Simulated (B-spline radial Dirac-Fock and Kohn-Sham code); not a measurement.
Core-level shifts of einsteinium with charge state

Level of theory: multi-electron Dirac-Fock with separately optimised hole states, Breit and Lamb-shift corrections added in first order; a radial B-spline solver. Each ion is free and in its tabulated ground configuration. Electron correlation is not included.

Reference: Es⁵⁵⁺, [Kr] 4d8, with 1s 141340.7 eV, 3p1/2 9445.7 eV, 3p3/2 8118.0 eV, 4s 4443.3 eV, 4d 3486.3 eV, Kα1 (K-L3) 118015.6 eV, Kβ1 (K-M3) 133222.7 eV, Lℓ (L3-M1) 13465.6 eV. Shifts from it, in eV (a dash: the subshell is empty, belongs to an open shell averaged over j, or its hole state is left out as unreliable):

```
  ion      configuration      1s   3p1/2   3p3/2      4s      4d     Kα1      Kβ1      Lℓ
Es⁵⁶⁺           [Kr] 4d7  +114.2  +102.1   +99.6   +81.2   +81.1   +2.11   +14.66  +11.08
Es⁵⁷⁺           [Kr] 4d6  +229.7  +205.1  +200.0  +163.0  +162.8   +4.30   +29.69  +22.42
Es⁵⁸⁺           [Kr] 4d5  +346.4  +309.1  +301.3  +245.3  +245.2   +6.58   +45.10  +34.03
Es⁵⁹⁺           [Kr] 4d4  +464.4  +413.9  +403.5  +328.2  +328.2   +8.93   +60.88  +45.91
Es⁶⁰⁺           [Kr] 4d3  +583.5  +519.6  +506.5  +411.6  +411.8  +11.36   +77.04  +58.05
Es⁶¹⁺           [Kr] 4d2       ?       ?       ?       ?       ?       ?        ?       ?
Es⁶²⁺           [Kr] 4d1  +825.5  +733.8  +715.0  +580.2  +580.9  +16.48  +110.51  +83.15
Es⁶³⁺  [Ar] 3d10 4s2 4p6  +948.4  +842.3  +820.6  +665.3       –  +19.17  +127.82  +96.11
```

Problem. Give the missing shifts for Es⁶¹⁺.

Solution. 1s +703.9, 3p1/2 +626.3, 3p3/2 +610.3, 4s +495.6, 4d +496.0, Kα1 +13.88, Kβ1 +93.58, Lℓ +70.47 (eV).

Over this range K (1s) moves by +948.4 eV and Kα1 by +19.2 eV: a line is a difference of two levels that shift in the same direction.

Values without a named source are computed, but for edge energies of neutral atoms, which are taken from tables.
